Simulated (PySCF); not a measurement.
Members of one series of related molecules.

All values: CAM-B3LYP/def2-SVPD (PySCF) at PBE0-D3(BJ)/def2-SVP geometries, gas phase, one conformer each. Core orbitals are frozen in the response; Δα² is half the sum of the squared differences of the principal polarisabilities. The calculation is non-relativistic, for germanium too.

Problem. Rank by dipole moment, lowest first.
A. `[BH2:1][CH2:2][BH:3][B:4]([Cl:5])[Cl:6]` with H–B1–C2–B3 -62° and 118°, B1–C2–B3–B4 -103°
B. `[BH2:1][CH2:2][BH:3][CH2:4][CH3:5]` with H–B1–C2–B3 107° and -71°, B1–C2–B3–C4 -118°, C2–B3–C4–C5 168°
C. `[BH2:1][CH2:2][BH:3][O:4][GeH3:5]` with H–B1–C2–B3 -92° and 84°, B1–C2–B3–O4 88°, C2–B3–O4–Ge5 -2°
D. `[BH2:1][CH2:2][BH:3][n:4]1[cH:5][cH:6][cH:7][cH:8]1` with H–B1–C2–B3 -82° and 94°, B1–C2–B3–N4 -84°, C2–B3–N4–C5 1°

Solution. D (0.71 D), B (1.05 D), A (1.45 D), C (2.09 D).

Problem. Rank by polarisability anisotropy Δα, lowest first.
A. `[BH2:1][CH2:2][BH:3][S:4][SiH3:5]` with H–B1–C2–B3 74° and -103°, B1–C2–B3–S4 101°, C2–B3–S4–Si5 2°
B. `[BH2:1][CH2:2][BH:3][n:4]1[cH:5][cH:6][cH:7][cH:8]1` with H–B1–C2–B3 -82° and 94°, B1–C2–B3–N4 -84°, C2–B3–N4–C5 1°
C. `[BH2:1][CH2:2][BH:3][B:4]([Cl:5])[Cl:6]` with H–B1–C2–B3 -62° and 118°, B1–C2–B3–B4 -103°
D. `[BH2:1][CH2:2][BH:3][c:4]1[cH:5][cH:6][cH:7][o:8]1` with H–B1–C2–B3 -86° and 91°, B1–C2–B3–C4 -89°, C2–B3–C4–C5 179°
E. `[BH2:1][CH2:2][BH:3][CH2:4][CH3:5]` with H–B1–C2–B3 107° and -71°, B1–C2–B3–C4 -118°, C2–B3–C4–C5 168°

Solution. E (2.55 Å³), C (3.58 Å³), A (4.28 Å³), B (6.84 Å³), D (7.74 Å³).

Problem. Rank by mean static polarisability, lowest first.
A. `BCBC1=CC=CO1`
B. `BCBCC`
C. `BCB[O][GeH3]`
D. `BCBB(Cl)Cl`
E. `BCBS[SiH3]`

Solution. B (9.91 Å³), C (10.98 Å³), D (12.10 Å³), E (13.28 Å³), A (13.72 Å³).

All values together:

```json
{"SMILES": "BCBS[SiH3]", "formula": "CH8B2SSi", "μ (D)": "1.49", "HOMO (eV)": "-9.31", "LUMO (eV)": "-0.95", "α (Å³)": "13.28", "Δα (Å³)": "4.28", "electrons": "54", "α per electron (Å³)": "0.246", "ΔSCF removal energy (eV)": "10.07"}
{"SMILES": "BCBCC", "formula": "C3H10B2", "μ (D)": "1.05", "HOMO (eV)": "-9.93", "LUMO (eV)": "-0.60", "α (Å³)": "9.91", "Δα (Å³)": "2.55", "electrons": "38", "α per electron (Å³)": "0.261", "ΔSCF removal energy (eV)": "10.75"}
{"SMILES": "BCBB(Cl)Cl", "formula": "CH5B3Cl2", "μ (D)": "1.45", "HOMO (eV)": "-9.67", "LUMO (eV)": "-1.20", "α (Å³)": "12.10", "Δα (Å³)": "3.58", "electrons": "60", "α per electron (Å³)": "0.202", "ΔSCF removal energy (eV)": "10.47"}
{"SMILES": "BCBn1cccc1", "formula": "C5H9B2N", "μ (D)": "0.71", "HOMO (eV)": "-7.81", "LUMO (eV)": "-0.82", "α (Å³)": "13.81", "Δα (Å³)": "6.84", "electrons": "56", "α per electron (Å³)": "0.247", "ΔSCF removal energy (eV)": "8.51"}
{"SMILES": "BCBc1ccco1", "formula": "C5H8B2O", "μ (D)": "2.10", "HOMO (eV)": "-8.38", "LUMO (eV)": "-1.12", "α (Å³)": "13.72", "Δα (Å³)": "7.74", "electrons": "56", "α per electron (Å³)": "0.245", "ΔSCF removal energy (eV)": "9.08"}
{"SMILES": "BCB[O][GeH3]", "formula": "CH8B2GeO", "μ (D)": "2.09", "HOMO (eV)": "-9.39", "LUMO (eV)": "-0.46", "α (Å³)": "10.98", "Δα (Å³)": "2.65", "electrons": "64", "α per electron (Å³)": "0.172", "ΔSCF removal energy (eV)": "10.19"}
```

Conformers: `[BH2:1][CH2:2][BH:3][S:4][SiH3:5]` with H–B1–C2–B3 74° and -103°, B1–C2–B3–S4 101°, C2–B3–S4–Si5 2°; `[BH2:1][CH2:2][BH:3][CH2:4][CH3:5]` with H–B1–C2–B3 107° and -71°, B1–C2–B3–C4 -118°, C2–B3–C4–C5 168°; `[BH2:1][CH2:2][BH:3][B:4]([Cl:5])[Cl:6]` with H–B1–C2–B3 -62° and 118°, B1–C2–B3–B4 -103°; `[BH2:1][CH2:2][BH:3][n:4]1[cH:5][cH:6][cH:7][cH:8]1` with H–B1–C2–B3 -82° and 94°, B1–C2–B3–N4 -84°, C2–B3–N4–C5 1°; `[BH2:1][CH2:2][BH:3][c:4]1[cH:5][cH:6][cH:7][o:8]1` with H–B1–C2–B3 -86° and 91°, B1–C2–B3–C4 -89°, C2–B3–C4–C5 179°; `[BH2:1][CH2:2][BH:3][O:4][GeH3:5]` with H–B1–C2–B3 -92° and 84°, B1–C2–B3–O4 88°, C2–B3–O4–Ge5 -2°.

Problem. By how much does the ΔSCF value exceed −ε(HOMO) over the species that have both?

Solution. By 0.70 to 0.82 eV, 0.76 eV on average, over 6 species.

Timing: 6 timed runs behind this (TDDFT CAM-B3LYP/def2-SVPD; inputs of 11 to 17 atoms) took 99 s to 2.9 min of wall time each (median 2.4 min), on one thread of Arm Neoverse V1 or Arm Neoverse V2. The hosts were shared, so the times are rough.
